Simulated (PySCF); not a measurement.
Species: Ge(CF3)2Cl2, C₂Cl₂F₆Ge.
Z-matrix (Å and degrees, PBE0-D3(BJ)/def2-SVP geometry), rows numbered from 1:
```
Ge
C   1  1.9994
F   2  1.3283  1  111.40
F   2  1.3346  1  109.20  3  -119.69
F   2  1.3302  1  111.06  3   121.01
C   1  1.9996  2  111.85  3   168.16
F   6  1.3345  1  109.46  2    51.24
F   6  1.3308  1  111.27  2   -68.36
F   6  1.3286  1  110.93  2   170.82
Cl  1  2.1283  2  107.68  3    47.60
Cl  1  2.1286  2  109.73  3   -72.71
```

The closed-shell ground state was solved at several levels (PySCF, density fitting, gas phase). The calculation is non-relativistic and has no spin–orbit coupling, an omission that weighs most on germanium.

| level | basis functions | total energy (Eh) | HOMO (eV) | LUMO (eV) | gap (eV) | dipole (D) |
| --- | --- | --- | --- | --- | --- | --- |
| PBE0/pcSseg-1 (pcSseg-2 on Ge) | 247 | -3671.5155 | -9.51 | -1.40 | 8.11 | 0.12 |
| PBE/pcSseg-1 (pcSseg-2 on Ge) | 247 | -3671.4217 | -7.95 | -2.28 | 5.67 | 0.12 |
| B3LYP/pcSseg-1 (pcSseg-2 on Ge) | 247 | -3672.8014 | -9.26 | -1.68 | 7.58 | 0.14 |

What might wB97X-D/def2-SVPD (270 basis functions) give for the same quantities?

Total energy -3671.6179 Eh, HOMO -11.46 eV, LUMO 0.16 eV, gap 11.62 eV, dipole 0.23 D.

Over all these levels, which gives the widest orbital gap and which the narrowest?

wB97X-D/def2-SVPD (range-separated hybrid) has the widest, 11.62 eV, and PBE/pcSseg-1 (pcSseg-2 on Ge) (GGA) the narrowest, 5.67 eV. Functional and basis both differ between the two, so the spread mixes both effects.

In the pcSseg-1 (pcSseg-2 on Ge) basis, how does the gap go with the fixed share of exact exchange?

PBE (0 %) 5.67 eV; B3LYP (20 %) 7.58 eV; PBE0 (25 %) 8.11 eV. Each rise in the share widens the gap here.

How far do the dipole and the HOMO energy spread over the levels?

The dipole runs from 0.12 to 0.23 D (mean 0.15 D) and the HOMO from -11.46 to -7.95 eV.

Note: wB97X-D ran without an empirical dispersion term, which enters the total energy and its gradient alone.

Wall times with 11 atoms in the input: PBE/pcSseg-1 Ge:pcSseg-2 NMR shielding, 52 s; B3LYP/pcSseg-1 Ge:pcSseg-2 NMR shielding, 53 s; PBE0/pcSseg-1 Ge:pcSseg-2 NMR shielding, 64 s; TDDFT wB97X-D/def2-SVPD, 2.5 min. They ran on one thread of Arm Neoverse V2. Each time covers all that its run computed. The hosts were shared with other jobs.
